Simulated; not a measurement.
Species: neutral iodine. Configuration: [Kr] 4d10 5s2 5p4 5d1 (not the ground configuration).

Calculated with a radial shooting solver on a logarithmic mesh with Libxc functionals: non-relativistic Kohn-Sham, exchange-only LDA, spin-polarised, spherical densities, point nucleus; open shells are filled with parallel spins first (spin-orbit coupling, left out, can overturn this in heavy ions); relativity is left out, which matters for an element this heavy.

Energy parts (hartree):
part                    energy
total              -6909.41526
kinetic             6909.41526
electron-nucleus  -16408.72794
Hartree             2755.22672
exchange            -165.32931

Orbitals (lengths in bohr, moments of r in powers of bohr; <r^-3> diverges for s and p1/2; r(90%) holds 90 % of the orbital's charge):
| orbital | occ. | eigenvalue (hartree) | <r^-3> | r(90%) | <r^4> | <r^2> |
|---|---|---|---|---|---|---|
| 1s up | 1 | -1161.857 | - | 0.0510 | 3.068e-06 | 0.001102 |
| 1s down | 1 | -1161.855 | - | 0.0510 | 3.068e-06 | 0.001102 |
| 2s up | 1 | -175.1628 | - | 0.190 | 0.0005444 | 0.01792 |
| 2s down | 1 | -175.1614 | - | 0.190 | 0.0005444 | 0.01792 |
| 2p up | 3 | -164.6916 | 4889 | 0.170 | 0.0003537 | 0.01345 |
| 2p down | 3 | -164.6895 | 4888 | 0.170 | 0.0003537 | 0.01345 |
| 3s up | 1 | -35.34430 | - | 0.481 | 0.02290 | 0.1231 |
| 3s down | 1 | -35.34177 | - | 0.481 | 0.02290 | 0.1231 |
| 3p up | 3 | -30.93172 | 915.2 | 0.477 | 0.02190 | 0.1176 |
| 3p down | 3 | -30.92899 | 915.2 | 0.477 | 0.02189 | 0.1176 |
| 3d up | 5 | -22.70034 | 148.9 | 0.453 | 0.01774 | 0.09880 |
| 3d down | 5 | -22.69780 | 148.9 | 0.453 | 0.01774 | 0.09879 |
| 4s up | 1 | -6.22700 | - | 1.11 | 0.6645 | 0.6712 |
| 4s down | 1 | -6.22098 | - | 1.11 | 0.6622 | 0.6705 |
| 4p up | 3 | -4.68442 | 179.6 | 1.18 | 0.8358 | 0.7401 |
| 4p down | 3 | -4.67761 | 179.7 | 1.18 | 0.8303 | 0.7384 |
| 4d up | 5 | -2.05274 | 22.13 | 1.40 | 1.668 | 0.9857 |
| 4d down | 5 | -2.04183 | 22.26 | 1.39 | 1.625 | 0.9762 |
| 5s up | 1 | -0.72029 | - | 2.93 | 31.97 | 4.576 |
| 5s down | 1 | -0.65675 | - | 2.92 | 31.50 | 4.527 |
| 5p up | 3 | -0.38122 | 18.48 | 3.56 | 69.77 | 6.542 |
| 5p down | 1 | -0.31384 | 18.80 | 3.58 | 71.48 | 6.576 |
| 5d up | 1 | -0.01817 | 0.3198 | 11.9 | 8695 | 61.10 |
| 6s up | 0 | -0.06621 | - | 9.60 | 3591 | 47.17 |
| 6s down | 0 | -0.01599 | - | 11.4 | 8119 | 63.06 |
| 6p up | 0 | -0.02752 | 0.9030 | 13.7 | 14780 | 95.26 |

The highest occupied level is 5d up at -0.495 eV. The configuration is held as typed, so some empty levels lie below it. Summed over all electrons, <r^2> = 114.1 bohr^2, which gives a Langevin (diamagnetic) susceptibility term of -90.3 x 10^-6 cm^3/mol.

Time and hardware: the run behind this needed 0.25 s on one thread (processor not recorded).
